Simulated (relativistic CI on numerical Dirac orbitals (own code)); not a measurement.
Input to a radial Dirac CI calculation:

```
atom Po  Z=84  charge=82  electrons=2
nucleus A=209  rms_radius_fm=5.5628
hamiltonian dirac-coulomb  breit=on  qed=on  c_scale=1
orbitals kli  potential=per-configuration
slater_scale 0.85
correlation none
mixing on
configurations
  1s2
  1s 2p
  1p 2p
  1s 1p
end
```

Question: How did the run end?

Answer: The self-consistent field of one configuration failed: SCF of 1p 2p ended with code -1.
